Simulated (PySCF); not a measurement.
Po⁶⁹⁺: ionisation energy

Po⁶⁹⁺ [Ne] 3s2 3p3 (4S) → Po⁷⁰⁺ [Ne] 3s2 3p2 (3P), as a difference of total energies. Computed with PySCF 2.14 in an uncontracted even-tempered set (17 s from 22 bohr⁻², ratio 2.5; 12 p from 29 bohr⁻², ratio 2.5; 4 d from 110 bohr⁻², ratio 2.7; 4 f from 160 bohr⁻², ratio 2.7), with the spin-free X2C one-electron Hamiltonian (Gaussian nucleus). Correlated levels: outer shells: 1s2 frozen; virtual orbitals above 40 to 60 times the deepest correlated orbital energy dropped. The calculations carry no spin-orbit coupling.

```tsv
method	ionisation energy (eV)
UHF	8470.0
MP2 (outer shells)	8470.7
SCS-MP2 (outer shells)	8470.4
CCSD (outer shells)	8470.7
CCSD(T) (outer shells)	8470.7
```

Spin-orbit coupling is strong in these open shells (close to jj coupling). The scalar numbers leave it out and a first-order estimate fails, so it can dominate the gap to the real levels.

The ground level that NIST lists for one species does not belong to the high-spin term computed here, so part of any gap is the choice of state.

Breit and QED terms and the two-electron picture change are absent.

For comparison: 8240 ± 50 eV (theoretical estimate listed by NIST; NIST Atomic Spectra Database, ionization energies).
